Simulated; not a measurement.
Exchange energies: the exact (Fock) value of the Kohn-Sham orbitals and density-functional approximations, as 100 (|E| - |E exact|)/|E exact|, negative where the magnitude is too small. Species: Bk4+ [Rn] 5f7; As3+ [Ar] 3d10 4s2. Calculated with a radial shooting solver on a logarithmic mesh with Libxc functionals: non-relativistic Kohn-Sham, LDA (Slater exchange, Perdew-Wang correlation), spin-polarised, spherical densities, point nucleus. Every spin shell is full or empty, so the densities are truly spherical. Functionals are evaluated on that one density, not self-consistently.

functional           Bk4+      As3+
exact (hartree)  -469.147  -80.4115
LDA                 -3.50     -5.62
PBE                 -0.34     -0.25
PBEsol              -1.67     -2.45
revPBE              -0.27     -0.05
RPBE                -0.24     +0.03
PW91                +0.03     +0.18
PW86                -0.46     +0.26
AM05                -3.33     -5.12
B86b                -0.03     +0.24
G96                 +0.47     +0.47
EV93                -0.57     +0.28
APBE                +0.20     +0.62
r2SCAN              -0.23     +0.07
MS2                 -0.69     -0.28
Tao-Mo              -0.84     -0.50

Of two timed runs behind this, the shorter took 0.18 s of wall time and the longer 0.35 s, on one thread (processor not recorded).
